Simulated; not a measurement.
Nb III, configuration [Kr] 4d3 (the NIST ground configuration).

Calculated with a radial shooting solver on a logarithmic mesh with Libxc functionals: Dirac Kohn-Sham, PBE, spin-unpolarised, spherical densities, point nucleus; open shells fill j = l - 1/2 first.

Energy parts (hartree):
part                       energy
total                 -3819.36408
kinetic                3953.71253
electron-nucleus      -9198.97722
Hartree                1544.32888
exchange-correlation   -118.42827

Orbitals (lengths in bohr, moments of r in powers of bohr; <r^-3> diverges for s and p1/2):
orbital  occ.  eigenvalue (hartree)  <r^-3>
1s1/2       2             -691.5297       -
2s1/2       2             -97.26518       -
2p1/2       2             -89.31206       -
2p3/2       4             -85.79223    2211
3s1/2       2             -16.76763       -
3p1/2       2             -13.77355       -
3p3/2       4             -13.20341   362.6
3d3/2       4              -7.91819   52.17
3d5/2       6              -7.81205   49.85
4s1/2       2              -2.78435       -
4p1/2       2              -1.95582       -
4p3/2       4              -1.87765   49.83
4d3/2       3              -0.70399   3.711
4d5/2       0              -0.69668   3.528

The highest occupied level is 4d3/2 at -19.157 eV. Summed over all electrons, <r^2> = 31.00 bohr^2, which gives a Langevin (diamagnetic) susceptibility term of -24.6 x 10^-6 cm^3/mol. The density falls to 0.001 e/bohr^3 at r = 3.64 bohr.

Time and hardware: the calculation behind this needed 0.12 s of wall time on one thread (processor not recorded).
